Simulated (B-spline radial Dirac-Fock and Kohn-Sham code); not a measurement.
## Elastic scattering of 100 eV electrons by atomic thorium

Method: relativistic (Dirac) partial waves in the static field of the Dirac-Fock atom with Furness-McCarthy exchange, without polarisation or absorption potentials. Computed with a radial finite-basis atomic code. Below a few hundred eV the neglected polarisation potential matters, most of all at small angles.

The run's input, task.json:

```json
{"items": [{
  "Z": 90,
  "q": 0,
  "cfg": [[1, 0, 2], [2, 0, 2], [2, 1, 6], [3, 0, 2], [3, 1, 6], [3, 2, 10], [4, 0, 2], [4, 1, 6], [4, 2, 10], [4, 3, 14], [5, 0, 2], [5, 1, 6], [5, 2, 10], [6, 0, 2], [6, 1, 6], [6, 2, 2], [7, 0, 2]],
  "A": 232,
  "rrms": 5.7848,
  "do": "elastic",
  "energies": [[100, 0]],
  "theta": [0, 1, 2, 3, 5, 7, 10, 15, 20, 25, 30, 40, 50, 60, 70, 80, 90, 100, 110, 120, 130, 140, 150, 160, 170, 180]
}]}
```

Command: `python xray2_run.py task.json out`

```tsv
θ (°)	dσ/dΩ (a₀²/sr)	Sherman function
0	191	0.000
1	189	0.000
2	184	0.000
3	176	0.001
5	152	0.001
7	122	0.001
10	77.7	0.001
15	27.1	-0.005
20	6.97	-0.048
25	2.13	-0.164
30	2.12	-0.092
40	3.35	0.088
50	2.57	0.202
60	0.964	0.321
70	0.601	-0.137
80	1.59	-0.223
90	2.22	-0.168
100	1.61	-0.126
110	0.825	0.012
120	0.865	0.166
130	1.05	0.143
140	0.512	0.112
150	0.301	-0.192
160	2.14	-0.056
170	5.41	-0.017
180	7.09	0.000
```

Q: What integrated cross sections go with this distribution?

A: The total elastic cross section is 39.0 a₀², the first transport cross section 17.2 a₀² and the second, weighted with (3/2) sin²θ, 18.7 a₀². The mean deflection is ⟨1 − cos θ⟩ = 0.441, and 20 % of the collisions scatter beyond 90°.

On this grid of angles the cross section has minima near 30°, 70°, 110°, 150°, from interference among the few low partial waves with large phase shifts.
